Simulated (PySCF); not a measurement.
Someone meant to run M06/6-31G (PySCF) on K (SMILES [K+]), charge +1, singlet.

The PySCF input:
```python
from pyscf import gto, scf, dft

mol = gto.M(
    atom='''
K     0.000000    0.000000    0.000000
''',
    basis='6-31g',
    charge=1,
    spin=1,
    verbose=4,
)

mf = dft.RKS(mol)
mf.xc = 'm06'
mf.kernel()
mf.analyze()
```

The log (banner, timings and long lists left out):

```
Traceback (most recent call last):
  File "input.py", line 3, in <module>
  File "site-packages/pyscf/gto/mole.py", line 119, in M
  File "site-packages/pyscf/gto/mole.py", line 2604, in build
  File "site-packages/pyscf/gto/mole.py", line 2392, in nelec
RuntimeError: Electron number 18 and spin 1 are not consistent
Note mol.spin = 2S = Nalpha - Nbeta, not 2S+1
```

Task: Diagnose this run.

Result: spin was given the multiplicity 2S+1, but PySCF reads 2S. The program stops before any SCF cycle: `RuntimeError: Electron number 18 and spin 1 are not consistent`. Mend: spin=0.
```diff
     charge=1,
-    spin=1,
+    spin=0,
 )
```
The mended run converges to -599.70039 Eh.
